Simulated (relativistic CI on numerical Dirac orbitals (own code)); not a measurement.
Radial parameters of Rf¹³⁺

Method of calculation: Dirac-Coulomb-Breit CI, orbitals from a KLI potential per configuration, model QED, unscaled Slater integrals (own radial code, finite nucleus).

Slater integrals F^k, G^k are unscaled and averaged over j, outside the closed core [Xe] 4f14 5d10 6p6; ζ comes from projecting the Hamiltonian with its Breit term on Σ l·s of the shell.

- 5f5 6s2: F^2(5f,5f) = 130690, F^4(5f,5f) = 87949, F^6(5f,5f) = 65681, ζ(5f) = 9083.4 cm⁻¹; <r>(5f) = 0.7818, <r^2>(5f) = 0.7004 (bohr units).
- 5f7: F^2(5f,5f) = 129180, F^4(5f,5f) = 86842, F^6(5f,5f) = 64808, ζ(5f) = 8806.3 cm⁻¹; <r>(5f) = 0.7907, <r^2>(5f) = 0.7171 (bohr units).
- 5f6 6s: F^2(5f,5f) = 129940, F^4(5f,5f) = 87397, F^6(5f,5f) = 65246, ζ(5f) = 8943.8, G^3(5f,6s) = 54948 cm⁻¹; <r>(5f) = 0.7862, <r^2>(5f) = 0.7087, <r>(6s) = 1.022, <r^2>(6s) = 1.157 (bohr units).

Averages of the first 8 configurations, taken without configuration mixing, which lowers the lowest level and can move excited configurations by several eV; other configurations of the list can lie among them:

```
Configuration  Parity  States  Average energy above the lowest level (eV)
      5f5 6s2     odd    2002                                        15.6
          5f7     odd    3432                                       110.6
       5f6 6s    even    6006                                        62.1
   5f4 6s2 7s    even    2002                                       124.7
   5f4 6s2 7p     odd    6006                                       147.7
       5f6 7s    even    6006                                       215.2
  5f3 6s2 7s2     odd     364                                       242.2
      5f5 7s2     odd    2002                                       327.9
```

The run behind this took 1.8 s of wall time on one thread (processor not recorded).
